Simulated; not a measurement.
Relative stability

The two ends of one reaction step of CH$_{9}$NSSi, closed shell (PBE0-D4/def2-TZVP).

A:

Si1  (-0.990, -0.310, 0.558)
S2  (0.087, -2.075, -0.032)
H3  (-2.031, -0.793, 1.512)
H4  (-1.698, 0.283, -0.604)
C5  (0.089, 0.942, 1.418)
H6  (1.914, 0.024, -1.842)
N7  (0.938, 0.296, -1.854)
H8  (-0.586, -2.888, 0.798)
H9  (0.891, 1.265, 0.754)
H10  (-0.502, 1.815, 1.709)
H11  (0.531, 0.508, 2.318)
H12  (0.469, -0.308, -2.518)
H13  (0.888, 1.240, -2.216)
(Å)

B:

```
13
angstrom
Si -0.9679 0.6581 -0.1976
S 1.6432 -2.5491 0.2444
H -1.8873 -0.4719 0.1061
H -1.8148 1.8300 -0.5759
C 0.0882 1.1098 1.2656
H 1.0846 -1.5718 -0.5113
N 0.0631 0.0951 -1.4796
H 0.4512 -3.1021 0.5140
H 0.7767 1.9218 1.0160
H -0.5344 1.4487 2.0972
H 0.6752 0.2498 1.5961
H -0.3781 -0.3292 -2.2827
H 0.8005 0.7106 -1.7925
```

Basis: def2-TZVPP; cores frozen in the correlated methods. B3LYP uses VWN-RPA correlation.

Problem. Which structure is lower at CCSD(T), and by how much? (To be estimated.)

Solution. Computed: A, by 2.79 kcal/mol (electronic energy, against the other). By their contacts, A is a complex of CH₆SSi ([CH3][SiH2][SH]) + NH₃ and B is a complex of CH₇NSi ([CH3][SiH2][NH2]) + H₂S.

All methods give the same order:

```csv
method,E(B) − E(A) (kcal/mol)
SPW92,2.79
PBE-D4,4.19
BLYP-D4,2.72
r2SCAN-D4,3.67
B97M-V,3.81
PBE0-D4,4.09
B3LYP-D4,2.63
r2SCAN0-D4,3.70
BHLYP-D4,2.67
CAM-B3LYP-D4,1.62
wB97X-V,3.20
wB97M-V,3.58
B2PLYP,2.26
PBE-QIDH,3.64
RPA on PBE,2.31
HF,1.51
MP2,3.22
CCSD,2.46
CCSD(T),2.79
```

The T1 diagnostic stays at or below 0.010.

Labels in which every atom is bracketed show which atoms are joined, not bond orders.

For scale, one of the runs: CCSD(T)/def2-TZVPP, 272 basis functions, launched by `dft run in.yaml --threads 8 --pin off --events-out ev --progress --plain --max-ram 19148MiB`. Hardware: 8 CPU threads of an AMD EPYC 9R45, shared host. Wall time 24 s; peak host memory 6.9 GiB.
